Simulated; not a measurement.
An input meant for benzotrithiophene (C12H6S3) (charge 0, singlet; atoms displaced at random, 0.08 Å in each coordinate).

```yaml
crystal:
  periodic: [false, false, false]
  atoms:
    - {symbol: C, position_ang: [-1.797820, -3.141808, 0.032938]}
    - {symbol: C, position_ang: [-0.344491, -2.889840, 0.104870]}
    - {symbol: C, position_ang: [-0.151454, -1.607229, 0.371361]}
    - {symbol: C, position_ang: [-1.278901, -0.482331, -0.160102]}
    - {symbol: S, position_ang: [-2.824328, -1.467995, -0.124036]}
    - {symbol: C, position_ang: [-1.170347, 0.728168, -0.296640]}
    - {symbol: C, position_ang: [-1.893616, 1.816020, -0.543528]}
    - {symbol: C, position_ang: [-1.713763, 3.082808, -0.544162]}
    - {symbol: S, position_ang: [0.132017, 2.958289, -0.399536]}
    - {symbol: C, position_ang: [0.114090, 1.518810, -0.189908]}
    - {symbol: C, position_ang: [1.507160, 0.577983, 0.160647]}
    - {symbol: C, position_ang: [2.653576, 1.035032, 0.125675]}
    - {symbol: C, position_ang: [3.508773, -0.107431, 0.482134]}
    - {symbol: S, position_ang: [3.056309, -1.650205, 0.598328]}
    - {symbol: C, position_ang: [1.255387, -0.875513, 0.036755]}
    - {symbol: H, position_ang: [-2.139348, -3.971199, 0.320585]}
    - {symbol: H, position_ang: [0.179309, -3.495938, 0.565666]}
    - {symbol: H, position_ang: [-3.212583, 1.671009, -1.017112]}
    - {symbol: H, position_ang: [-2.215238, 3.799369, -0.899770]}
    - {symbol: H, position_ang: [3.010964, 2.194704, 0.107271]}
    - {symbol: H, position_ang: [4.389501, 0.035021, 0.801425]}
basis:
  gaussian: {orbitals: "6-31G*"}
hamiltonian: {xc: {name: SPW92}}
scf: {omitted_lower_state_checks: [starts]}
relax: {f_tol: 0.0001, max_steps: 3}
output: {forces: true}
```

```sh
$ dft run in.yaml --threads 4 --pin off --events-out ev --progress --plain --max-ram 6963MiB
```

Predict how the program answers.

The SCF steps converged, but the relaxation ran out of steps. The relaxation is allowed too few steps for its threshold.
```
Functional definition: SPW92
2826 factors; their error is unknown
mean field evaluation 1: about -44772.9581 eV, gradient 1.1e2 eV
mean field evaluation 2: about -44652.4371 eV, gradient 2.3e2 eV
mean field evaluation 4: about -44791.0937 eV, gradient 7.2e1 eV
mean field evaluation 8: about -44807.0619 eV, gradient 3.1e0 eV
mean field evaluation 16: about -44806.8783 eV, gradient 1.7e-1 eV
mean field -44806.87834796 eV, -1646.6224080944 hartree, gradient 2.5e-5 eV, S^2 0.000000; 0 other end points of the search recorded, 0 dependent functions left out
reference -44806.87839012 eV, -1646.6224096440 hartree; 63, 63 occupied and 186, 186 virtual orbitals, 2826 factors
relax step   1: F+E_penalty+E_count = -44806.87834796 eV  Δ(F+E_penalty+E_count) = +0.000e0 eV  max|allowed force component| = 1.634e1 eV/Å  Δτ_max = 0.0000 Å  (42 SCF iters, accepted)
2826 factors; their error is unknown
mean field evaluation 32: about -44818.2920 eV, gradient 4.1e-2 eV
mean field -44818.06018268 eV, -1647.0333329414 hartree, gradient 1.0e-5 eV, S^2 0.000000; 0 other end points of the search recorded, 0 dependent functions left out
reference -44818.06022386 eV, -1647.0333344547 hartree; 63, 63 occupied and 186, 186 virtual orbitals, 2826 factors
relax step   2: F+E_penalty+E_count = -44818.06018268 eV  Δ(F+E_penalty+E_count) = -1.118e1 eV  max|allowed force component| = 9.650e0 eV/Å  Δτ_max = 0.1955 Å  (39 SCF iters, accepted)
2826 factors; their error is unknown
mean field -44821.12889650 eV, -1647.1461060940 hartree, gradient 8.8e-6 eV, S^2 0.000000; 0 other end points of the search recorded, 0 dependent functions left out
reference -44821.12893682 eV, -1647.1461075758 hartree; 63, 63 occupied and 186, 186 virtual orbitals, 2826 factors
relax step   3: F+E_penalty+E_count = -44821.12889650 eV  Δ(F+E_penalty+E_count) = -3.069e0 eV  max|allowed force component| = 2.482e0 eV/Å  Δτ_max = 0.1948 Å  (40 SCF iters, accepted)
Error: geometry relaxation did not converge after 3 steps: max|allowed force component| = 2.48e0 eV/Å (threshold 1.0e-4). Raise `relax.max_steps` over both its present limit and 3, loosen `relax.f_tol`, or start from a geometry closer to equilibrium. Where this run's directory can be resumed (`checkpoint.write`), a resume goes on for up to `relax.max_steps` more
```

Time and hardware: the run behind this (21 atoms in its input) lasted 16 s of wall time on 4 threads of Arm Neoverse V1. The host was shared, so the time is rough. The program was a development build.
